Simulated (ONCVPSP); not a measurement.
Which setting gave this result? (Cm (Z = 96), ONCV)

Base potential:

curium, optimised norm-conserving Vanderbilt (ONCV), made with ONCVPSP 4.0.1 (PBE, scalar-relativistic). Core [Xe] 4f14 5d10, reference 5f6 6s2 6p6 6d2 7s2. Waves: 6s+7s: rc 1.95 bohr, ncon 4, nbas 8, qcut 5.5 1/bohr, 2 projectors; 6p: rc 2.60 bohr, ncon 3, nbas 8, qcut 4.5 1/bohr, 3 projectors, debl 1.5 Ha; 6d: rc 4.00 bohr, ncon 4, nbas 8, qcut 4.5 1/bohr, 2 projectors, debl 0.8 Ha; 5f: rc 1.00 bohr, ncon 4, nbas 7, qcut 11.8 1/bohr, 2 projectors, debl 1.4 Ha. Local part: polynomial inside 0.75 bohr (lpopt 5, dvloc0 1 Ha). Core correction: Teter function, fcfact 5, rcfact 1.1.

Cutoffs, loose and tight: the cutoffs (Ha) at which the residual kinetic energy of the hardest occupied pseudo-wave falls to 1 and 0.1 mHa per electron. They do not see the model core or the augmentation charge, which bear on the density cutoff. Test errors are all-electron minus pseudo excitation energies from the reference, over the configurations 5f7 6s2 6p6 6d1 7s2; 5f7 6s2 6p6 6d1 7s1; 5f7 6s2 6p6 6d1 7s0; 5f8 6s2 6p6 6d1 7s0; variants that change the core or the reference have their own tests.

Only the rcfact is moved:

```json
{"rcfact": "0.98", "cutoff, loose": "95 Ha", "cutoff, tight": "190 Ha", "bound ghosts": "s, p, d", "largest test error (meV)": "-161", "median size of the test errors": "107.5 meV"}
{"rcfact": "1.06", "cutoff, loose": "95 Ha", "cutoff, tight": "190 Ha", "bound ghosts": "s, p, d", "largest test error (meV)": "-167", "median size of the test errors": "109.9 meV"}
{"rcfact": "1.2", "cutoff, loose": "95 Ha", "cutoff, tight": "190 Ha", "bound ghosts": "s, p, d", "largest test error (meV)": "-177", "median size of the test errors": "113.9 meV"}
{"rcfact": "1.28", "cutoff, loose": "95 Ha", "cutoff, tight": "190 Ha", "bound ghosts": "s, p, d", "largest test error (meV)": "-183", "median size of the test errors": "116.1 meV"}
{"rcfact": "1.44", "cutoff, loose": "95 Ha", "cutoff, tight": "190 Ha", "bound ghosts": "s, p, d", "largest test error (meV)": "-196", "median size of the test errors": "120.1 meV"}
{"rcfact": "1.7", "cutoff, loose": "95 Ha", "cutoff, tight": "190 Ha", "bound ghosts": "s, p, d", "largest test error (meV)": "-230", "median size of the test errors": "136.2 meV"}
{"rcfact": "1.76", "cutoff, loose": "95 Ha", "cutoff, tight": "190 Ha", "bound ghosts": "s, p, d", "largest test error (meV)": "-243", "median size of the test errors": "146.1 meV"}
{"rcfact": "1.9", "cutoff, loose": "95 Ha", "cutoff, tight": "190 Ha", "bound ghosts": "s, p, d", "largest test error (meV)": "-286", "median size of the test errors": "188.0 meV"}
{"rcfact": "2.06", "cutoff, loose": "95 Ha", "cutoff, tight": "190 Ha", "bound ghosts": "s, p, d", "largest test error (meV)": "-359", "median size of the test errors": "268.2 meV"}
```

Problem. One more run gave cutoff, loose: 95 Ha; cutoff, tight: 190 Ha; bound ghosts: s, p, d; largest test error (meV): -215; median size of the test errors: 125.6 meV. Which value of the rcfact was used?

Solution. 1.6. The median size of the test errors moves one way along this sweep, from 107.5 meV at 0.98 to 268.2 meV at 2.06, which places the run between 1.44 and 1.7.

Time and hardware: 11 timed runs behind this took 9.2 to 15 s of wall time each (median 11 s), on one thread (processor not recorded).
